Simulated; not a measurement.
# Molecular dynamics of C3H7FOSSi

Input file:

```yaml
crystal:
  periodic: [false, false, false]
  atoms:
    - { symbol: F, position_ang: [-0.817926, -1.61645, 1.457481] }
    - { symbol: C, position_ang: [-0.087329, -0.997108, 0.410007] }
    - { symbol: Si, position_ang: [1.815736, -1.312948, 0.533984] }
    - { symbol: C, position_ang: [-0.400174, 0.569122, 0.417533] }
    - { symbol: O, position_ang: [-1.833798, 0.86675, 0.053035] }
    - { symbol: C, position_ang: [-1.495814, 1.655698, -1.17923] }
    - { symbol: S, position_ang: [0.333671, 1.546893, -0.976617] }
    - { symbol: H, position_ang: [-0.448107, -1.392616, -0.582195] }
    - { symbol: H, position_ang: [2.360423, -0.607858, 1.683966] }
    - { symbol: H, position_ang: [2.47047, -0.837735, -0.675633] }
    - { symbol: H, position_ang: [2.061521, -2.738859, 0.68338] }
    - { symbol: H, position_ang: [-0.165905, 0.968534, 1.443003] }
    - { symbol: H, position_ang: [-1.912558, 2.696159, -1.128461] }
    - { symbol: H, position_ang: [-1.892912, 1.171416, -2.111352] }
basis:
  gaussian: { orbitals: STO-3G }
hamiltonian:
  xc: pbe
  dispersion: d4
md:
  timestep: 0.5
  n_steps: 100
  ensemble: nvt_nose_hoover
  temperature: 700.0
  initial_velocities: maxwell_boltzmann
  seed: 377945
scf:
  lower_state_search: "off"
```

Run as:

```bash
$ dft run input.yaml --threads 1 --pin off --max-ram 2048MiB --backend cpu --events-out ev --progress --plain --runs-dir out
```

It starts from a relaxed structure.

Output, in part (step lines, the closing report, with atoms numbered from 0):

```
md step     0: t =     0.00 fs  T =   700.0 K  F+E_penalty+E_count = -26365.62618107 eV  E_kin = 1.085784 eV  conserved = -26364.54039708 eV  (15 SCF iters)
[... lines left out ...]
Total energy: -26365.10752736 eV, -968.8998307186 hartree
Atom 0 at    -0.733633    -1.608388     1.395957 Å, force    -0.985669    -0.025445     0.888433 eV/Å
Atom 1 at    -0.035612    -1.001789     0.341111 Å, force     1.075195    -0.218237     0.068534 eV/Å
Atom 2 at     1.859432    -1.464913     0.746229 Å, force     0.053780     1.520918    -1.426695 eV/Å
Atom 3 at    -0.331940     0.578072     0.275649 Å, force    -0.386513     0.973316     1.470576 eV/Å
Atom 4 at    -1.806948     0.855470     0.033180 Å, force    -0.024606    -1.073482     1.192417 eV/Å
Atom 5 at    -1.641742     1.864891    -1.020680 Å, force     1.241021     0.926441     0.128666 eV/Å
Atom 6 at     0.243196     1.594093    -1.134599 Å, force    -0.906475     0.607355    -1.030623 eV/Å
Atom 7 at    -0.428929    -1.497625    -0.608524 Å, force     0.586798     0.555322    -0.008207 eV/Å
Atom 8 at     2.141365    -1.396431     2.163549 Å, force    -0.308322    -0.316255     0.267207 eV/Å
Atom 9 at     2.827494    -0.493435     0.167864 Å, force    -0.556670    -0.453527     0.060074 eV/Å
Atom 10 at     2.105811    -2.750548     0.134839 Å, force     0.124291    -0.343086     0.184683 eV/Å
Atom 11 at     0.006688     1.145214     1.249136 Å, force    -0.456342    -1.371230    -0.840585 eV/Å
Atom 12 at    -1.998728     2.917022    -0.668128 Å, force     0.592442    -1.059790    -0.568769 eV/Å
Atom 13 at    -2.225983     1.551243    -1.917848 Å, force    -0.048930     0.277701    -0.385710 eV/Å
Dipole moment:     0.170408     0.041537    -0.106894 e Å
```

The steps, from the saved trajectory:

| time (fs) | T (K) | potential energy less start (eV) | conserved less start (meV/atom) |
| --- | --- | --- | --- |
| 0.0 | 700 | 0.000 | 0.00 |
| 1.5 | 603 | 0.152 | 0.14 |
| 3.0 | 461 | 0.374 | 0.26 |
| 4.5 | 399 | 0.470 | 0.15 |
| 6.0 | 322 | 0.589 | 0.17 |
| 7.5 | 241 | 0.716 | 0.26 |
| 9.0 | 254 | 0.696 | 0.25 |
| 10.5 | 351 | 0.545 | 0.15 |
| 12.0 | 429 | 0.424 | 0.14 |
| 13.5 | 466 | 0.369 | 0.16 |
| 15.0 | 475 | 0.356 | 0.16 |
| 16.5 | 457 | 0.386 | 0.19 |
| 18.0 | 444 | 0.408 | 0.19 |
| 19.5 | 434 | 0.424 | 0.15 |
| 21.0 | 394 | 0.488 | 0.17 |
| 22.5 | 347 | 0.564 | 0.25 |
| 24.0 | 374 | 0.522 | 0.19 |
| 25.5 | 406 | 0.473 | 0.08 |
| 27.0 | 338 | 0.583 | 0.20 |
| 28.5 | 291 | 0.658 | 0.29 |
| 30.0 | 361 | 0.549 | 0.16 |
| 31.5 | 419 | 0.461 | 0.09 |
| 33.0 | 382 | 0.523 | 0.21 |
| 34.5 | 363 | 0.556 | 0.23 |
| 36.0 | 394 | 0.508 | 0.14 |
| 37.5 | 389 | 0.519 | 0.14 |
| 39.0 | 337 | 0.604 | 0.20 |
| 40.5 | 306 | 0.655 | 0.24 |
| 42.0 | 335 | 0.613 | 0.18 |
| 43.5 | 373 | 0.556 | 0.18 |
| 45.0 | 408 | 0.505 | 0.16 |
| 46.5 | 415 | 0.498 | 0.15 |
| 48.0 | 388 | 0.546 | 0.23 |
| 49.5 | 398 | 0.535 | 0.20 |

All steps were run. The conserved energy stayed within 0.29 meV per atom of its start (net change 0.17 meV per atom), so the integration is sound. The mean temperature of the second half is 47 % below the set value. A run of 0.05 ps of so small a system gives no equilibrium averages. Limits of this set-up: minimal basis.

The same pairs are bonded in the first frame and the last. Pairs count as bonded within 1.25 times the sum of covalent radii (0.12 Å more for H–H).

Last frame:

```xyz
14
Properties=species:S:1:pos:R:3
F -0.734 -1.608 1.396
C -0.036 -1.002 0.341
Si 1.859 -1.465 0.746
C -0.332 0.578 0.276
O -1.807 0.856 0.033
C -1.642 1.865 -1.021
S 0.243 1.594 -1.135
H -0.429 -1.498 -0.609
H 2.141 -1.396 2.163
H 2.828 -0.493 0.168
H 2.106 -2.751 0.135
H 0.007 1.145 1.249
H -1.999 2.917 -0.668
H -2.226 1.551 -1.918
```

The run took 5 min on 1 thread of Arm Neoverse V1, on a shared host, peak memory 0.078 GiB.
